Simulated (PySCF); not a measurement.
Method: geometry: GFN2-xTB, shielding tensors at PBE0/pcSseg-1 (GIAO), in PySCF 2.14 (equivalent nuclei averaged, non-relativistic, one computed conformer, isolated molecule).

References, each an isolated molecule treated in the same way: ¹H (σ = 31.72 ppm), ¹³C (σ = 186.93 ppm) against TMS. Shifts are as computed. Against solution values, carbons near 30 ppm lie about +3 ppm off and those near 130 ppm about +5 ppm; carbons on Cl a further +6 ppm. Of 1211 compounds with measured shifts, 218 miss one by over three times the rms of a fit or turn the order of signals round; such compounds aren't used in these exercises. Carbons bonded to Cl come out too deshielded.

(1) Order these molecules by the shift of their most deshielded carbon, lowest δ first.
A. N#C/C=C1C=C\1CCCl
B. CC#C[Si@@H](Cl)[C@H](C)OC
C. CC(=O)p1cc(F)c(F)c1
D. c1cncnc1

(2) Order these molecules by the shift of their most shielded carbon, lowest δ first.
A. CC(=O)p1cc(F)c(F)c1
B. CC#C[Si@@H](Cl)[C@H](C)OC
C. c1cncnc1
D. N#C/C=C1C=C\1CCCl

(3) How many ¹³C and ¹H signals does each give (equivalence by symmetry and fast rotation, but not about amide C–N or C=N bonds)? `CC#C[Si@@H](Cl)[C@H](C)OC`, `c1cncnc1`, `N#C/C=C1C=C\1CCCl`, `CC(=O)p1cc(F)c(F)c1`

Answers

(1) B (114.5 ppm, alkyne carbon), A (153.9 ppm, fully substituted alkene carbon), D (165.6 ppm, aromatic CH between two ring heteroatoms), C (213.0 ppm, carbonyl carbon).

(2) B (5.8 ppm, propargylic methyl carbon), D (34.1 ppm, allylic sp3 CH2), A (41.1 ppm, methyl carbon α to a carbonyl), C (127.0 ppm, aromatic CH).

(3) CC#C[Si@@H](Cl)[C@H](C)OC: 6 C, 5 H; c1cncnc1: 3 C, 3 H; N#C/C=C1C=C\1CCCl: 7 C, 4 H; CC(=O)p1cc(F)c(F)c1: 4 C, 2 H.

Timing: 4 timed runs behind this (PBE0/pcSseg-1 NMR shielding; inputs of 10 to 20 atoms) needed 8.8 to 79 s of wall time each, on one thread of Arm Neoverse N1 or Arm Neoverse V1 (where recorded). Some hosts were shared with other jobs, which can slow a run.
